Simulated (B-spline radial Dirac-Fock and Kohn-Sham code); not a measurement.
Form factor and incoherent scattering function of No²⁶⁺

System: No²⁶⁺, configuration [Xe] 4f14 5d8.

Input of the calculation (task.json; shells as n, l, electrons):

```json
{"items": [{
  "Z": 102,
  "q": 26,
  "cfg": [[1, 0, 2], [2, 0, 2], [2, 1, 6], [3, 0, 2], [3, 1, 6], [3, 2, 10], [4, 0, 2], [4, 1, 6], [4, 2, 10], [4, 3, 14], [5, 0, 2], [5, 1, 6], [5, 2, 8]],
  "A": 259,
  "rrms": 5.8989,
  "do": ["scatter"],
  "s": [0.0, 0.05, 0.1, 0.15, 0.2, 0.25, 0.3, 0.35, 0.4, 0.45, 0.5, 0.6, 0.7, 0.8, 0.9, 1.0, 1.1, 1.2, 1.4, 1.6, 1.8, 2.0, 2.5, 3.0, 3.5, 4.0, 5.0, 6.0],
  "pz": [0, 0.1, 0.2, 0.3, 0.4, 0.5, 0.6, 0.8, 1.0, 1.2, 1.4, 1.6, 1.8, 2.0, 2.5, 3.0, 4.0, 5.0, 7.0, 10.0, 15.0, 20.0, 30.0, 40.0, 60.0, 100.0],
  "hv_scatter": [8047.8, 10000, 17479.3, 30000, 50000, 100000, 200000, 500000]
}]}
```

Run with: `python xray_run.py task.json out`

Method: Dirac-Fock densities. Computed with a radial atomic solver. f₀ is the Fourier transform of the spherical electron density, S the Waller-Hartree incoherent function, and s = sin θ/λ. The electron scattering factor follows from the Mott-Bethe formula f_e = 0.023934 Å⁻¹·(Z − f₀)/s².

```csv
s (Å⁻¹),f₀,S,f_e (Å)
0,76.000,0.000,–
0.05,75.813,0.153,250.706
0.1,75.256,0.602,64.008
0.15,74.347,1.324,29.416
0.2,73.109,2.280,17.287
0.25,71.577,3.426,11.650
0.3,69.791,4.711,8.566
0.35,67.795,6.090,6.683
0.4,65.637,7.523,5.439
0.45,63.363,8.977,4.567
0.5,61.020,10.430,3.923
0.6,56.287,13.283,3.039
0.7,51.716,16.039,2.456
0.8,47.491,18.699,2.038
0.9,43.702,21.267,1.723
1,40.365,23.725,1.475
1.1,37.440,26.047,1.277
1.2,34.865,28.211,1.116
1.4,30.499,32.036,0.873
1.6,26.843,35.278,0.703
1.8,23.702,38.116,0.578
2,21.032,40.694,0.484
2.5,16.351,46.417,0.328
3,13.783,51.292,0.235
3.5,12.097,55.258,0.176
4,10.601,58.326,0.137
5,7.910,62.585,0.090
6,6.111,65.485,0.064
```

f₀ starts at the number of electrons, 76, and has fallen to half at s ≈ 1.08 Å⁻¹. The sum of ⟨r²⟩ over the electrons is 10.19 bohr². For an ion f_e diverges as s goes to zero, because of the net charge.
